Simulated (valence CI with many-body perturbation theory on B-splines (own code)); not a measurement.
**Lr⁷⁰⁺: calculated level list**

Calculated by configuration interaction combined with many-body perturbation theory (CI+MBPT): five valence electrons over a frozen Dirac-Fock core [Ar] 3d10, a basis of 11 s, 11 p, 10 d, 8 f, 5 g, 2 h functions for each j, with the one-electron correlation potential Σ1, the two-electron term Σ2, the three-electron term Σ3, Breit, model QED; selected CI, second order for the rest, scaled by the run's own slope (own B-spline code, finite nucleus).

No measured spectrum was set against this ion. As an estimate, large intervals hold to a few tenths of a per cent, small ones and those within an open d or f shell to about a per cent. Among the levels kept, up to 2200 cm⁻¹ of a level comes from second order outside the variational space, and about a tenth of that is noise between levels of different J, which matters for small intervals.

Levels 46 to 90 of 184, with energies above the lowest level, (4s^2 4p1/2^2 4p3/2) J=3/2. "Leading %" is the weight of the configuration and term that name the level; weights of strongly mixed levels are sums over their largest components and can fall short. In the jj column 3d3/2^4 stands for four electrons in 3d with j = 3/2. Lifetimes count E1, E2, E3, M1 and M2 decay at the calculated energies, and are blank where another channel may lead or the interval is too uncertain; long ones can be off by a factor of two.

```tsv
No.	Configuration	Term	J	E (eV)	Leading %	Lifetime	Leading jj
46	4s²4p4d²	⁴G°	7/2	1215.6	45	1.24 ps	4s^2 4p1/2 4d3/2 4d5/2 (86 %)
47	4s²4p4d²	²D°	5/2	1218.4	22	629 fs	4s^2 4p1/2 4d3/2 4d5/2 (88 %)
48	4s²4p4d²	²H°	9/2	1219.4	45	2.61 ps	4s^2 4p1/2 4d3/2 4d5/2 (78 %)
49	4s²4p4d²	⁴D°	3/2	1223.3	40	580 fs	4s^2 4p1/2 4d3/2 4d5/2 (95 %)
50	4s²4p4d²	⁴P°	1/2	1225.7	49	583 fs	4s^2 4p1/2 4d3/2 4d5/2 (98 %)
51	4s²4p²4f	⁴G°	5/2	1241.7	38	444 fs	4s^2 4p1/2 4p3/2 4f5/2 (83 %)
52	4s²4p²4f	⁴G°	7/2	1241.8	40	204 fs	4s^2 4p1/2 4p3/2 4f5/2 (75 %)
53	4s²4p²4f	²G°	7/2	1242.8	33	95.8 fs	4s^2 4p1/2 4p3/2 4f5/2 (59 %)
54	4s²4p²4f	⁴F°	3/2	1244.5	70	705 fs	4s^2 4p1/2 4p3/2 4f5/2 (96 %)
55	4s²4p²4f	²F°	5/2	1245.4	30	81.5 fs	4s^2 4p1/2 4p3/2 4f5/2 (53 %)
56	4s²4p²4f	²D°	3/2	1255.7	20	61.4 fs	4s^2 4p1/2 4d3/2 4d5/2 (59 %)
57	4s²4p²4f	²H°	9/2	1257.6	39	435 fs	4s^2 4p1/2 4p3/2 4f5/2 (73 %)
58	4s²4p²4f	²F°	5/2	1259.1	27	74.7 fs	4s^2 4p1/2 4p3/2 4f5/2 (51 %)
59	4s²4p²4f	²D°	3/2	1261.3	32	97.0 fs	4s^2 4p1/2 4p3/2 4f5/2 (61 %)
60	4s²4p²4f	²P°	1/2	1261.7	64	944 fs	4s^2 4p1/2 4p3/2 4f5/2 (99 %)
61	4s²4p²4f	⁴D°	7/2	1267.2	24	102 fs	4s^2 4p1/2 4p3/2 4f5/2 (38 %)
62	4s²4p²4f	⁴F°	9/2	1279.2	44	1.30 ps	4s^2 4p1/2 4p3/2 4f7/2 (97 %)
63	4s4p²4d²	⁴F	3/2	1280.7	43	4.52 ps	4s 4p1/2^2 4d3/2^2 (99 %)
64	4s²4p²4f	²G°	7/2	1282.1	40	359 fs	4s^2 4p1/2 4p3/2 4f7/2 (77 %)
65	4s²4p²4f	²D°	5/2	1282.4	45	1.44 ps	4s^2 4p1/2 4p3/2 4f7/2 (97 %)
66	4s²4p²4f	²H°	11/2	1285.9	65	1.59 ps	4s^2 4p1/2 4p3/2 4f7/2 (100 %)
67	4s²4p²4f	²F°	7/2	1286.1	70	1.08 ps	4s^2 4p1/2 4p3/2 4f7/2 (89 %)
68	4s²4p²4f	²G°	9/2	1287.4	65	1.59 ps	4s^2 4p1/2 4p3/2 4f7/2 (88 %)
69	4s4p²4d²	⁴F	5/2	1289.5	22	4.13 ps	4s 4p1/2^2 4d3/2^2 (98 %)
70	4s²4p²4f	²F°	5/2	1295.8	48	1.03 ps	4s^2 4p1/2 4p3/2 4f7/2 (96 %)
71	4s²4p²4f	²P°	3/2	1297.5	52	1.35 ps	4s^2 4p1/2 4p3/2 4f7/2 (95 %)
72	4s4p²4d²	⁴P	1/2	1301.3	43	3.80 ps	4s 4p1/2^2 4d3/2^2 (98 %)
73	4s4p⁴	⁴P	3/2	1333.1	79	142 fs	4s 4p1/2 4p3/2^3 (95 %)
74	4s4p⁴	²D	5/2	1347.6	66	135 fs	4s 4p1/2 4p3/2^3 (95 %)
75	4s²4p4d²	⁴D°	7/2	1351.7	35	278 fs	4s^2 4p1/2 4d5/2^2 (91 %)
76	4s²4p4d²	²G°	9/2	1353.7	34	340 fs	4s^2 4p1/2 4d5/2^2 (94 %)
77	4s²4p4d²	²P°	3/2	1355.2	29	313 fs	4s^2 4p1/2 4d5/2^2 (95 %)
78	4s²4p4d²	²F°	5/2	1356.5	39	348 fs	4s^2 4p1/2 4d5/2^2 (97 %)
79	4s4p⁴	²P	1/2	1365.1	60	59.3 fs	4s 4p1/2 4p3/2^3 (93 %)
80	4s4p⁴	²D	3/2	1366.0	44	59.5 fs	4s 4p1/2 4p3/2^3 (92 %)
81	4s²4p4d²	²P°	1/2	1369.4	69	334 fs	4s^2 4p1/2 4d5/2^2 (98 %)
82	4s4p²4d²	⁴F	7/2	1399.3	24	1.22 ps	4s 4p1/2^2 4d3/2 4d5/2 (86 %)
83	4s4p²4d²	⁴F	5/2	1402.0	21	912 fs	4s 4p1/2^2 4d3/2 4d5/2 (89 %)
84	4s4p²4d²	²G	9/2	1405.1	18	2.58 ps	4s 4p1/2^2 4d3/2 4d5/2 (72 %)
85	4s4p²4d²	⁴P	3/2	1406.8	27	733 fs	4s 4p1/2^2 4d3/2 4d5/2 (96 %)
86	4s4p²4d²	²G	7/2	1413.7	17	645 fs	4s 4p1/2^2 4d3/2 4d5/2 (79 %)
87	4s4p²4d²	²F	5/2	1417.3	25	619 fs	4s 4p1/2^2 4d3/2 4d5/2 (91 %)
88	4s4p²4d²	²P	3/2	1419.8	11	770 fs	4s 4p1/2^2 4d3/2 4d5/2 (72 %)
89	4s4p³4f	⁴F	7/2	1425.7	25	478 fs	4s 4p1/2^2 4p3/2 4f5/2 (84 %)
90	4s4p³4f	⁴F	5/2	1426.3	26	524 fs	4s 4p1/2^2 4p3/2 4f5/2 (86 %)
```

Where two levels of one J and parity lie close, their mixing, g and order are uncertain.

Time and hardware: the calculation behind this took 5.4 min on one thread of Arm Neoverse V1. The host was shared, so the time is rough.
